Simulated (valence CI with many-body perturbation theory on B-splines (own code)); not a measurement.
# Level structure of Lv LXVI

Computed by configuration interaction combined with many-body perturbation theory (CI+MBPT): five valence electrons over a frozen Dirac-Fock core [Kr] 4d10, a basis of 7 s, 7 p, 7 d, 7 f, 4 g, 2 h functions for each j, with the one-electron correlation potential Σ1, the two-electron term Σ2, the three-electron term Σ3, Breit, model QED; selected CI, second order for the rest, scaled by the run's own slope (own B-spline code, finite nucleus).

The last digits are not significant, and no measured levels were compared; by estimate large intervals hold to a few tenths of a per cent, small ones and those within an open d or f shell to about a per cent. Among the levels kept, up to 430 cm⁻¹ of a level comes from second order outside the variational space, and about a tenth of that is noise between levels of different J, which matters for small intervals. Only levels of the ground parity were solved; by the run's estimate the other parity begins above the list, which can be wrong where configurations are misplaced. The start configuration was taken from a lighter ion of the sequence.

Levels 1 to 45 of 50, with energies above the lowest level, (4f5/2^5) J=5/2. "Leading %" is the weight of the configuration and term that name the level; weights of strongly mixed levels are sums over their largest components and can fall short. In the jj column 3d3/2^4 stands for four electrons in 3d with j = 3/2. Lifetimes count E1, E2, E3, M1 and M2 decay at the calculated energies, and are blank where another channel may lead or the interval is too uncertain; long ones can be off by a factor of two.

| No. | Configuration | Term | J | E (cm⁻¹) | Leading % | g | Lifetime | Leading jj |
| --- | --- | --- | --- | --- | --- | --- | --- | --- |
| 1 | 4f5 | 4G° | 5/2 | 0 | 33 | 0.793 |  | 4f5/2^5 (99 %) |
| 2 | 4f5 | 4G° | 7/2 | 377240 | 41 | 0.993 | 537 ns | 4f5/2^4 4f7/2 (99 %) |
| 3 | 4f5 | 6H° | 5/2 | 392080 | 29 | 0.910 | 628 ns | 4f5/2^4 4f7/2 (98 %) |
| 4 | 4f5 | 4F° | 3/2 | 401350 | 39 | 0.825 | 1.03 μs | 4f5/2^4 4f7/2 (99 %) |
| 5 | 4f5 | 4D° | 1/2 | 424860 | 37 | 0.045 | 1.33 ms | 4f5/2^4 4f7/2 (98 %) |
| 6 | 4f5 | 2L° | 15/2 | 425640 | 31 | 0.982 |  | 4f5/2^4 4f7/2 (99 %) |
| 7 | 4f5 | 2H° | 9/2 | 443330 | 27 | 0.997 | 225 μs | 4f5/2^4 4f7/2 (97 %) |
| 8 | 4f5 | 2I° | 11/2 | 456380 | 23 | 0.987 | 39.3 ms | 4f5/2^4 4f7/2 (98 %) |
| 9 | 4f5 | 2K° | 13/2 | 463510 | 25 | 0.977 | 2.52 ms | 4f5/2^4 4f7/2 (97 %) |
| 10 | 4f5 | 2G° | 7/2 | 490480 | 24 | 1.023 | 22.1 μs | 4f5/2^4 4f7/2 (95 %) |
| 11 | 4f5 | 2H° | 9/2 | 517940 | 21 | 1.026 | 177 μs | 4f5/2^4 4f7/2 (96 %) |
| 12 | 4f5 | 2D° | 5/2 | 535770 | 21 | 1.175 | 7.70 μs | 4f5/2^4 4f7/2 (97 %) |
| 13 | 4f5 | 2H° | 11/2 | 552780 | 25 | 1.047 |  | 4f5/2^4 4f7/2 (96 %) |
| 14 | 4f5 | 4P° | 3/2 | 559050 | 25 | 1.418 | 39.1 μs | 4f5/2^4 4f7/2 (98 %) |
| 15 | 4f5 | 2F° | 7/2 | 681280 | 26 | 1.180 | 18.0 μs | 4f5/2^4 4f7/2 (96 %) |
| 16 | 4f5 | 6H° | 9/2 | 786670 | 44 | 1.060 | 306 ns | 4f5/2^3 4f7/2^2 (97 %) |
| 17 | 4f5 | 6F° | 5/2 | 803470 | 34 | 0.924 | 294 ns | 4f5/2^3 4f7/2^2 (98 %) |
| 18 | 4f5 | 6F° | 7/2 | 810280 | 23 | 1.090 | 364 ns | 4f5/2^3 4f7/2^2 (96 %) |
| 19 | 4f5 | 4M° | 15/2 | 810380 | 36 | 1.039 | 611 ns | 4f5/2^3 4f7/2^2 (99 %) |
| 20 | 4f5 | 4F° | 3/2 | 818750 | 43 | 0.790 | 441 ns | 4f5/2^3 4f7/2^2 (99 %) |
| 21 | 4f5 | 6F° | 1/2 | 820120 | 48 | 0.150 | 419 ns | 4f5/2^3 4f7/2^2 (98 %) |
| 22 | 4f5 | 6H° | 11/2 | 820440 | 37 | 1.047 | 588 ns | 4f5/2^3 4f7/2^2 (96 %) |
| 23 | 4f5 | 4M° | 17/2 | 827640 | 50 | 1.014 | 893 ns | 4f5/2^3 4f7/2^2 (100 %) |
| 24 | 4f5 | 4L° | 13/2 | 828260 | 29 | 1.039 | 660 ns | 4f5/2^3 4f7/2^2 (97 %) |
| 25 | 4f5 | 4F° | 5/2 | 841720 | 21 | 1.180 | 460 ns | 4f5/2^3 4f7/2^2 (96 %) |
| 26 | 4f5 | 4G° | 7/2 | 856560 | 36 | 0.966 | 839 ns | 4f5/2^3 4f7/2^2 (98 %) |
| 27 | 4f5 | 4I° | 9/2 | 858730 | 24 | 1.072 | 749 ns | 4f5/2^3 4f7/2^2 (96 %) |
| 28 | 4f5 | 2N° | 21/2 | 863230 | 46 | 1.018 |  | 4f5/2^3 4f7/2^2 (100 %) |
| 29 | 4f5 | 4L° | 15/2 | 865560 | 45 | 1.001 | 1.34 μs | 4f5/2^3 4f7/2^2 (98 %) |
| 30 | 4f5 | 2N° | 19/2 | 866220 | 39 | 1.017 | 1.39 ms | 4f5/2^3 4f7/2^2 (98 %) |
| 31 | 4f5 | 4P° | 3/2 | 869130 | 39 | 1.614 | 929 ns | 4f5/2^3 4f7/2^2 (98 %) |
| 32 | 4f5 | 2M° | 17/2 | 873450 | 53 | 0.991 | 567 μs | 4f5/2^3 4f7/2^2 (99 %) |
| 33 | 4f5 | 4H° | 9/2 | 874000 | 36 | 1.032 | 1.09 μs | 4f5/2^3 4f7/2^2 (97 %) |
| 34 | 4f5 | 4K° | 13/2 | 876420 | 27 | 0.994 | 1.20 μs | 4f5/2^3 4f7/2^2 (99 %) |
| 35 | 4f5 | 2H° | 11/2 | 876790 | 25 | 0.991 |  | 4f5/2^3 4f7/2^2 (98 %) |
| 36 | 4f5 | 2K° | 13/2 | 886650 | 32 | 1.006 | 2.09 μs | 4f5/2^3 4f7/2^2 (98 %) |
| 37 | 4f5 | 4I° | 9/2 | 897740 | 26 | 1.029 | 733 ns | 4f5/2^3 4f7/2^2 (98 %) |
| 38 | 4f5 | 4G° | 11/2 | 899350 | 27 | 1.127 | 760 ns | 4f5/2^3 4f7/2^2 (94 %) |
| 39 | 4f5 | 4G° | 5/2 | 908120 | 36 | 0.854 | 1.57 μs | 4f5/2^3 4f7/2^2 (97 %) |
| 40 | 4f5 | 2K° | 15/2 | 914460 | 41 | 1.054 | 3.38 μs | 4f5/2^3 4f7/2^2 (99 %) |
| 41 | 4f5 | 2F° | 7/2 | 920790 | 27 | 1.128 | 1.15 μs | 4f5/2^3 4f7/2^2 (97 %) |
| 42 | 4f5 | 2H° | 11/2 | 931160 | 31 | 0.964 | 1.18 μs | 4f5/2^3 4f7/2^2 (98 %) |
| 43 | 4f5 | 4G° | 5/2 | 931330 | 43 | 1.031 | 529 ns | 4f5/2^3 4f7/2^2 (98 %) |
| 44 | 4f5 | 4H° | 7/2 | 941760 | 35 | 0.861 | 1.89 μs | 4f5/2^3 4f7/2^2 (98 %) |
| 45 | 4f5 | 2D° | 3/2 | 942770 | 31 | 1.209 | 996 ns | 4f5/2^3 4f7/2^2 (99 %) |

Where two levels of one J and parity lie close, their mixing, g and order are uncertain.

The ionisation energy to 4f4 3H_4 of the next ion comes out as 4434.5 eV. All 50 levels together are meant to be complete up to 986950 cm⁻¹.

The run behind this took 7.5 min of wall time on one thread of Intel Xeon at 2.3 GHz. The host was shared, so the time is rough.
